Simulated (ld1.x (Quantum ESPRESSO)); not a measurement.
## What one change does to a pseudopotential (At, TM semilocal)

```
Element                 : At (Z = 85)
Generator               : ld1.x (Quantum ESPRESSO) 7.5
Type                    : norm-conserving Troullier–Martins (semilocal form)
Functional              : PBE
Relativity              : scalar-relativistic
Frozen core             : [Xe] 4f14 5d10
Valence charge          : 7
Reference configuration : 6s2 6p5
Partial waves           : 6p (bound): rc 2.10 bohr; 6d channel at -0.2 Ry: rc 2.25 bohr; 6s (bound): rc 1.60 bohr
Local potential         : the s channel
Core correction         : Bessel-smoothed model core inside 1.15 bohr
```

Change: all radii but the core radius scaled by about 0.92 (s 1.48, p 1.94, d 2.08 bohr).

Cutoffs: the cutoffs (Ry, on a coarse ladder) from which the occupation-weighted sum of valence levels, in a spherical-Bessel basis at the reference potential, stays within 10 and 1 mRy of its value at 400 Ry; they do not see the model core or the augmentation charge, which bear on the density cutoff. Errors are all-electron minus pseudo energies relative to the spin-unpolarised reference configuration.

Question: What does the change do?

Answer: The potential gets harder (35 Ry and 70 Ry → 60 Ry and 120 Ry); the errors of the 7 common tests hardly move; neither file shows a bound ghost. A smaller radius makes the pseudo-wave follow the all-electron one further in, where it bends more sharply, so more plane waves are needed. A semilocal file is local in each channel, so a ghost entry of none says nothing of the separable form that plane-wave codes build from it.

```tsv
quantity	base	changed
cutoff, loose	35 Ry	60 Ry
cutoff, tight	70 Ry	120 Ry
loose cutoff by channel (10 mRy a level)	p 12 Ry, s 30 Ry	p 12 Ry, s 50 Ry
bound ghosts	none	none
error for 6s2 6p4, meV [ΔE 10.48 eV]	-8.0	-7.4
error for 6s2 6p3, meV [ΔE 29.19 eV]	-37	-34
error for 6s2 6p2, meV [ΔE 56.81 eV]	-117	-109
error for 6s1 6p5, meV [ΔE 24.02 eV]	-44	-43
error for 6s2 6p5.3, meV [ΔE -1.68 eV]	+0.7	+0.7
error for 6s1 6p6, meV [ΔE 12.87 eV]	-29	-30
error for 6s2 6p1, meV [ΔE 93.93 eV]	-293	-279
```

Time and hardware: of two timed runs behind this, the shorter took 1.5 s of wall time and the longer 1.6 s, on one thread (processor not recorded).
